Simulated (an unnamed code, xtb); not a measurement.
One start relaxed at several levels (xtb for GFN2-xTB, else the unnamed code in def2-TZVP; the unnamed code runs restricted): C2H3FSi2, drawn as [CH]C1(F)[SiH]=[SiH]1.

```xyz
8

F      0.7312    -1.4531    -0.8799
C      1.1576    -0.2929     1.2550
Si     0.1689     1.1890    -0.9186
Si    -1.3512     0.0276     0.0118
C      0.4113    -0.3876    -0.0602
H      0.9784    -1.2080     1.8572
H      0.6473     2.3583    -1.6708
H     -2.7435    -0.2334     0.4055
```
Charge 0, spin multiplicity 1.

Bonds are judged by distance (1.2 times the sum of covalent radii, 1.32 for bridging hydrogen, 1.5 where pieces are held stiffly; atoms across a flat four-ring of two O, N, S or halogen bridges, and doubly bridged s-block atoms, are not joined).

```
level     first stationary point  lowering from it (kcal/mol)           final structure  point group  C–C bonds (Å)  C–F bonds (Å)  C–Si bonds (Å)  lowest mode (cm⁻¹)  rough cost (core-s, shared machine)
--------  ----------------------  ---------------------------  ------------------------  -----------  -------------  -------------  --------------  ------------------  -----------------------------------
GFN2-xTB                 minimum                          0.0         FC1=[SiH][SiH]=C1           C1          1.331          1.369  1.877 to 1.921                 162                                    -
PBE                      minimum                          0.0  F[C@]12[CH][Si@H]1[SiH]2           C1          1.375          1.353  1.802 to 2.144                 122                                  300
PBE0                     minimum                          0.0  F[C@]12[CH][Si@H]1[SiH]2           C1          1.365          1.331  1.785 to 2.147                 122                                  500
```

GFN2-xTB: Another start of this set ends 42.8 kcal/mol lower at this level (bonds 1 C–C, 2 C–Si, 1 F–Si, 3 H–Si; C1).
PBE: Another start of this set ends 56.8 kcal/mol lower at this level (F[SiH2]C1=[Si]=C1; Cs).
PBE, PBE0: The multiplicity was held at 1; other spin states were not compared, and one may lie lower.
PBE0: Another start of this set ends 62.2 kcal/mol lower at this level (F[SiH2]C1=[Si]=C1; Cs).
